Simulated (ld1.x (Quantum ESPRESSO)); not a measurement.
## Building the PAW potential for iron (PBE, scalar-relativistic).

* Element: Fe
* Generator: ld1.x (Quantum ESPRESSO) 7.5
* Type: PAW
* Functional: PBE
* Relativity: scalar-relativistic
* Frozen core: [Ne] 3s2
* Valence charge: 14
* Reference configuration: 3p6 3d6 4s2 4p0
* Partial waves: 4s (bound): rcut 2.05, rcutus 2.90 bohr; 4s channel at 1.75 Ry: rcut 2.05, rcutus 2.90 bohr; 3p (bound): rcut 1.25, rcutus 1.40 bohr; 4p (bound, empty): rcut 1.25, rcutus 1.40 bohr; 3d (bound): rcut 0.80, rcutus 1.05 bohr; 3d channel at 0.05 Ry: rcut 0.80, rcutus 1.05 bohr; 4f channel at 0.4 Ry: rcut 2.10, rcutus 2.25 bohr
* Local potential: all-electron potential smoothed inside 1.60 bohr (lloc = -1)
* Core correction: Bessel-smoothed model core inside 0.60 bohr
* Augmentation charge: PSQ, radius 0.65 bohr

Question: Is a potential produced?

Answer: No. ld1.x (Quantum ESPRESSO) 7.5 stopped with "new_paw_hamiltonian: negative rho": the spherical valence density built from the smooth waves and the augmentation charge turned negative at some radius.

Timing: the run behind this lasted 0.16 s of wall time on one thread (processor not recorded).
